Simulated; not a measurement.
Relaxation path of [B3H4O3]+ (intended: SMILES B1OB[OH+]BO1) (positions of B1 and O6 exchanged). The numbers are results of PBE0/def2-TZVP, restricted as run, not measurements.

SMILES: B1[OH+]BOBO1
```xyz
10

B      0.2887     1.4180    -0.2201
O     -1.4541    -0.1238    -0.0909
B     -0.6601    -1.1350     0.1503
O      0.7533    -0.8358     0.2036
B      1.2170     0.5202    -0.0080
O     -1.0596     1.1757    -0.2758
H     -1.8273     2.0234    -0.4866
H     -1.0093    -2.2337     0.3175
H      1.3883    -1.5382     0.4062
H      2.3632     0.7291     0.0039
```
Charge +1, spin multiplicity 1.

Energy above the end point at the optimiser's evaluations (trial steps that it rejected included):

(evaluation, kcal/mol): (1, 288.82); (2, 215.38); (3, 154.66); (4, 117.78); (5, 104.78); (6, 93.35); (7, 82.14); (8, 66.43); (9, 56.40); (10, 48.65); (11, 40.92); (12, 33.97); (13, 40.27); (14, 29.45); (15, 27.83); (16, 26.19); (17, 23.83); (18, 15.29); (19, 8.06); (20, 5.47); (21, 1.66); (22, 1.54); (23, 0.44); (24, 0.06); (25, 0.00); (26, 0.00); (27, 0.00)

Distances along the way (Å):

| evaluation | B1–H7 | B5–O6 | B1–B5 | O6–H7 |
|---|---|---|---|---|
| 1 | 2.22 | 2.38 | 1.31 | 1.16 |
| 6 | 2.17 | 2.88 | 1.81 | 1.00 |
| 11 | 2.22 | 2.96 | 1.75 | 0.96 |
| 16 | 2.22 | 2.78 | 1.72 | 0.95 |
| 21 | 2.05 | 2.73 | 1.72 | 0.97 |
| 27 | 1.97 | 2.77 | 1.72 | 0.97 |

Outcome: it rearranges, SMILES OB1B[OH+]BO1; minimum (Cs). Another start of this set ends 35.6 kcal/mol lower at this level (the intended structure, SMILES B1OB[OH+]BO1; C2v).
